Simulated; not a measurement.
The zinc ion Zn+, configuration [Ar] 3d8 4s1 4d2 (not the ground configuration).

Calculated with a radial shooting solver on a logarithmic mesh with Libxc functionals: scalar-relativistic Kohn-Sham, LDA (Slater exchange, Perdew-Wang correlation), spin-polarised, spherical densities, point nucleus; open shells are filled with parallel spins first.

Energy parts (hartree):
| part | energy |
|---|---|
| total | -1791.01181 |
| kinetic | 1818.94365 |
| electron-nucleus | -4284.36975 |
| Hartree | 741.95942 |
| exchange-correlation | -67.54513 |

Orbitals (lengths in bohr, moments of r in powers of bohr; <r^-3> diverges for s and p1/2; r(max) is where P^2 peaks):
orbital  occ.  eigenvalue (hartree)  <r^-3>   <1/r>   r(max)     <r^2>
1s up       1             -350.7261       -   30.18  0.03296  0.003415
1s down     1             -350.7220       -   30.18  0.03296  0.003415
2s up       1             -43.89695       -   6.571   0.1896   0.06063
2s down     1             -43.83718       -   6.576   0.1896   0.06055
2p up       3             -38.27423   792.5   6.454   0.1522   0.04835
2p down     3             -38.22771   793.8   6.459   0.1521   0.04826
3s up       1              -6.06499       -   2.115   0.5859    0.5233
3s down     1              -5.96469       -   2.110   0.5865    0.5250
3p up       3              -4.38301   107.4   1.973   0.5878    0.5743
3p down     3              -4.28388   106.7   1.968   0.5886    0.5766
3d up       5              -1.64684   11.16   1.653   0.5475    0.7803
3d down     3              -1.54595   11.07   1.646   0.5498    0.7868
4s up       1              -0.92896       -  0.6560    1.745     4.604
4s down     0              -0.83203       -  0.6563    1.739     4.644
4d up       2              -0.22695  0.4961  0.3320    3.259     17.43
4d down     0              -0.16067  0.3451  0.2867    3.643     23.78

The highest occupied level is 4d up at -6.176 eV. The configuration is held as typed, so some empty levels lie below it. Spin moment in Bohr magnetons: 5. Summed over all electrons, <r^2> = 50.64 bohr^2, which gives a Langevin (diamagnetic) susceptibility term of -40.1 x 10^-6 cm^3/mol.

Cost: the calculation behind this needed 0.21 s of wall time on one thread (processor not recorded).
